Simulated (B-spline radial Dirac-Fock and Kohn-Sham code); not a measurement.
## Db²⁺: non-radiative channels of the 3s vacancy

System: Db²⁺, [Rn] 5f14 6d2 7s1 (predicted ground configuration).

The run's input, task.json:

```json
{"items": [{
  "Z": 105,
  "q": 2,
  "cfg": [[1, 0, 2], [2, 0, 2], [2, 1, 6], [3, 0, 2], [3, 1, 6], [3, 2, 10], [4, 0, 2], [4, 1, 6], [4, 2, 10], [4, 3, 14], [5, 0, 2], [5, 1, 6], [5, 2, 10], [5, 3, 14], [6, 0, 2], [6, 1, 6], [6, 2, 2], [7, 0, 1]],
  "A": 268,
  "rrms": 5.9599,
  "do": ["binding", "quiet", "decay"],
  "holes": ["K", "L1", "L2", "L3", "M1", "M2", "M3", "M4", "M5", "N1", "N2", "N3", "N4", "N5", "N6", "N7"]
}]}
```

Command: `python xray_run.py task.json out`

Level of theory: independent-particle rates on relativistic LDA orbitals of the hole state (multipoles up to L = 3, Coulomb Auger matrix elements, transition energies from Dirac-Fock); a radial finite-basis atomic code. Kinetic energies are configuration averages from the vacuum level; the two-hole energies are estimated from single-hole states.

| transition | kinetic energy (eV) | width (meV) | share (%) |
| --- | --- | --- | --- |
| M1-M3N2 | 43.04 | 1040 | 4.9 |
| M1-M2O3 | 72.45 | 422 | 2.0 |
| M1-M2O4 | 214.1 | 254 | 1.2 |
| M1-M2O5 | 234.5 | 310 | 1.5 |
| M1-M4N1 | 535.1 | 572 | 2.7 |
| M1-M3N3 | 554.1 | 448 | 2.1 |
| M1-M5N1 | 862.5 | 753 | 3.5 |
| M1-M3N5 | 982.3 | 586 | 2.8 |
| M1-M4N3 | 1264.5 | 280 | 1.3 |
| M1-M3N6 | 1431.6 | 4220 | 19.9 |
| M1-M3N7 | 1457.6 | 4900 | 23.1 |
| M1-M5N3 | 1592.3 | 288 | 1.4 |
| M1-M3O1 | 1634.2 | 228 | 1.1 |
| M1-M4N5 | 1693.5 | 192 | 0.9 |
| M1-M3O2 | 1729.8 | 251 | 1.2 |
| M1-M5N4 | 1932.6 | 229 | 1.1 |
| M1-M5N5 | 2022.4 | 293 | 1.4 |
| M1-M4N6 | 2147.1 | 211 | 1.0 |
| M1-M4N7 | 2169.4 | 214 | 1.0 |
| M1-M3O6 | 2192.8 | 459 | 2.2 |
| M1-M3O7 | 2196.5 | 518 | 2.4 |
| M1-M5N6 | 2471.2 | 279 | 1.3 |
| M1-M5N7 | 2498.4 | 383 | 1.8 |
| M1-N1N5 | 4829.7 | 220 | 1.0 |

Coster-Kronig rates are the weakest part of this model and often come out 1.5 to 2.5 times too large. The listed channels hold 83 % of the non-radiative rate. Summed by principal shells, of 21.3 eV in all: MMN 72.2 %, MMO 16.5 %, MNN 6.5 %, MNO 2.3 %, MMP 1.9 %, MNP 0.2 %.

Values without a named source are computed, but for edge energies of neutral atoms, which are taken from tables.
